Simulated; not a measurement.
C2H8SSi2 can be A, `C[SiH]([SiH3])C=S`, or B, `[SiH3][SiH]1CCS1`.

Gas-phase electronic energies from the program, PBE0-D4/def2-TZVP geometries. CBS: MP2 limit from def2 TZ/QZ plus the TZ coupled-cluster correction, frozen cores. Functionals use def2-TZVPP. B3LYP here is the variant with VWN-RPA as its local correlation; programs differ in this. Each species was taken in one conformer, which may not be the lowest.

(1) Which is lower in electronic energy at CCSD(T)/CBS, and by how much? (Estimate.)

(2) Give E(B) − E(A) in kJ/mol with r2SCAN-D4, MP2/def2-TZVPP, PBE0-D4, PBE-D4, B3LYP, CCSD(T)/def2-TZVPP, HF/def2-TZVPP. (Best estimate.)

Largest T1 diagnostic: 0.015.

## Answers

(1) Computed: B, by 80.9 kJ/mol.

(2) The calculation gave: r2SCAN-D4 -83.7, MP2/def2-TZVPP -86.8, PBE0-D4 -98.3, PBE-D4 -85.6, B3LYP -67.9, CCSD(T)/def2-TZVPP -76.3, HF/def2-TZVPP -75.5. None reverses the order clearly.

From PBE to PBE0 (25 % exact exchange), in def2-TZVPP and without D4, E(B) − E(A) moves by −13.2 kJ/mol.

Wall times of runs on species here (13 atoms): PBE-D4/def2-TZVPP single point (2 runs), 3 to 4.1 s each; CCSD(T)/def2-TZVPP single point (2 runs), 3.5 to 4.8 min each. They ran on 4 threads of Arm Neoverse V1 or Arm Neoverse V2. The hosts were shared with other jobs. The program was a development build.
